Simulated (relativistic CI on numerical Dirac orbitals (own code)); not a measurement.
Forbidden transitions in Es XCVII

Method of calculation: Dirac-Coulomb-Breit CI, KLI orbitals optimised for each configuration, model QED (radiative potential, 1s self-energy scaled to tabulated hydrogen-like ionisation energies), unscaled Slater integrals (own radial code, finite nucleus).

CI space (outside the closed core 1s2): 2s, 2p, 3s, 3p, 3d, 4s, 4p, 4d, 4f, 5s, 5p, 5d, 5f, 5g, 6s, 6p, 6d. Levels of other configurations are missing.

| λ vac (Å) | Lower | Upper | Type | A (s⁻¹) | E lower (10³ cm⁻¹) | E upper (10³ cm⁻¹) |
| --- | --- | --- | --- | --- | --- | --- |
| 0.3656 | 2p 2P°_1/2 [2] | 5f 2F°_5/2 [20] | E2 | 2.55e+13 | 2574 | 276102 |
| 0.4002 | 2p 2P°_1/2 [2] | 4f 2F°_5/2 [13] | E2 | 3.63e+13 | 2574 | 252437 |
| 0.4440 | 2p 2P°_3/2 [3] | 5f 2F°_7/2 [23] | E2 | 3.08e+13 | 51234 | 276464 |
| 0.4953 | 2p 2P°_3/2 [3] | 4f 2F°_7/2 [15] | E2 | 4.56e+13 | 51234 | 253140 |
| 1.2797 | 3d 2D_3/2 [7] | 5g 2G_7/2 [22] | E2 | 8.60e+12 | 198318 | 276463 |
| 1.3359 | 3d 2D_5/2 [8] | 5g 2G_9/2 [24] | E2 | 9.20e+12 | 201822 | 276676 |

Terms are leading LS components. Brackets give the number of a level in order of energy, since labels repeat. The list gives strong lines, with weight on those to low levels. Levels whose partners in the same complex of configurations lie outside the list can be far off, and so can their lines. Rates are taken at the computed energies, electric ones in the length gauge.

At this charge energies of transitions that change n are usually good to better than 1 %, and those within a shell (Δn = 0) to a few per cent.

Run time: the calculation behind this took 1.6 s of wall time on one thread (processor not recorded).
